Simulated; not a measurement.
Ac I, configuration [Rn] 6d0.75 7s2 7d0.25 (fractional occupations, a model configuration).

Calculated with a radial shooting solver on a logarithmic mesh with Libxc functionals: scalar-relativistic Kohn-Sham, LDA (Slater exchange, Perdew-Zunger correlation), spin-polarised, spherical densities, point nucleus; open shells are filled with parallel spins first (spin-orbit coupling, left out, can overturn this in heavy ions).

Energy parts (Ry):
total: -51381.6031
kinetic: 59686.4887
electron-nucleus: -129466.3785
Hartree: 19261.8862
exchange-correlation: -863.5995

Orbitals (lengths in bohr, moments of r in powers of bohr):
| orbital | occ. | eigenvalue (Ry) | <r^2> |
|---|---|---|---|
| 1s up | 1 | -7867.684 | 0.0002870 |
| 1s down | 1 | -7867.684 | 0.0002870 |
| 2s up | 1 | -1452.600 | 0.004308 |
| 2s down | 1 | -1452.599 | 0.004308 |
| 2p up | 3 | -1219.735 | 0.003793 |
| 2p down | 3 | -1219.735 | 0.003793 |
| 3s up | 1 | -362.2743 | 0.02762 |
| 3s down | 1 | -362.2740 | 0.02762 |
| 3p up | 3 | -297.1014 | 0.02928 |
| 3p down | 3 | -297.1011 | 0.02928 |
| 3d up | 5 | -237.7245 | 0.02432 |
| 3d down | 5 | -237.7240 | 0.02432 |
| 4s up | 1 | -90.01963 | 0.1288 |
| 4s down | 1 | -90.01909 | 0.1288 |
| 4p up | 3 | -68.70940 | 0.1494 |
| 4p down | 3 | -68.70887 | 0.1494 |
| 4d up | 5 | -46.32247 | 0.1641 |
| 4d down | 5 | -46.32186 | 0.1641 |
| 4f up | 7 | -22.21960 | 0.1688 |
| 4f down | 7 | -22.21894 | 0.1688 |
| 5s up | 1 | -19.41309 | 0.5691 |
| 5s down | 1 | -19.41138 | 0.5691 |
| 5p up | 3 | -12.96222 | 0.7268 |
| 5p down | 3 | -12.96054 | 0.7267 |
| 5d up | 5 | -5.98531 | 1.051 |
| 5d down | 5 | -5.98344 | 1.050 |
| 6s up | 1 | -3.09536 | 2.849 |
| 6s down | 1 | -3.08714 | 2.841 |
| 6p up | 3 | -1.58404 | 4.389 |
| 6p down | 3 | -1.56968 | 4.368 |
| 6d up | 0.75 | -0.25804 | 13.48 |
| 6d down | 0 | -0.23835 | 13.84 |
| 7s up | 1 | -0.37338 | 19.56 |
| 7s down | 1 | -0.35638 | 20.01 |
| 7d up | 0.25 | -0.02143 | 481.5 |
| 7d down | 0 | -0.01826 | 517.3 |

The highest occupied level is 7d up at -0.292 eV. The configuration is held as typed, so some empty levels lie below it. Spin moment in Bohr magnetons: 1.

Cost: the calculation behind this took 0.52 s of wall time on one thread of Arm Neoverse N1. The host was shared, so the time is rough.
